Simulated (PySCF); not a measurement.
C$_{3}$H$_{7}$O$_{2}$ (SMILES COCC[O]), doublet, geometry from GFN2-xTB.

Input for PySCF:
```python
from pyscf import gto, scf, dft

mol = gto.M(
    atom='''
C     1.990232    0.404673    0.012285
O     1.123079   -0.622638   -0.398457
C    -0.167688   -0.238057   -0.674889
C    -1.053511   -0.054876    0.661831
O    -2.241623    0.370929    0.357930
H     2.004153    1.227319   -0.710778
H     1.693747    0.801510    0.991523
H     2.981302   -0.037507    0.091200
H    -0.641156   -1.045567   -1.234945
H    -0.231553    0.705857   -1.227818
H    -1.015250   -1.018851    1.206866
H    -0.457099    0.710468    1.212802
''',
    basis='6-31g',
    charge=0,
    spin=1,
    verbose=4,
)

mf = dft.UKS(mol)
mf.xc = 'b3lyp'
mf = mf.density_fit(auxbasis='def2-universal-jkfit')
mf.kernel()
```

### Question
Estimate the dipole moment that DF-B3LYP/6-31G (PySCF) returns for this input.

### Answer
2.94 D

### Question
What is the computed <S^2> (DF-B3LYP/6-31G)?

### Answer
0.754

### Question
Predict the nuclear repulsion energy from DF-B3LYP/6-31G.

### Answer
182.7122 Eh

### Question
Give the number of basis functions at the level DF-B3LYP/6-31G.

### Answer
59

### Question
What is the computed total energy (DF-B3LYP/6-31G)?

### Answer
-7314.2010 eV

These values belong to the state on which the SCF converged, which isn't shown to be the lowest.
